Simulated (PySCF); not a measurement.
# Electron correlation in I⁺ (iodine, charge +1)

[Kr] 4d10 5s2 5p3 5d1, high-spin 5D determinant (an excited configuration). Computed with PySCF 2.14 in x2c-TZVPPall with one added diffuse shell each of s, p, d, f type (9s7p5d3f, 76 functions), with scalar relativity by spin-free X2C-1e. Frozen: [Kr] 4d10; 6 electrons correlated.

```tsv
level	correlation energy (mhartree)
CCSD	-82.36
(T)	-2.09
CCSD(T)	-84.45
```

Diagnostics: T1 = 0.0043, D1 = 0.0093, largest double amplitude 0.037.

Q: Is a single reference adequate?

A: Yes, within this model without spin-orbit coupling: T1 lies below 0.03 and no double amplitude reaches 0.07.
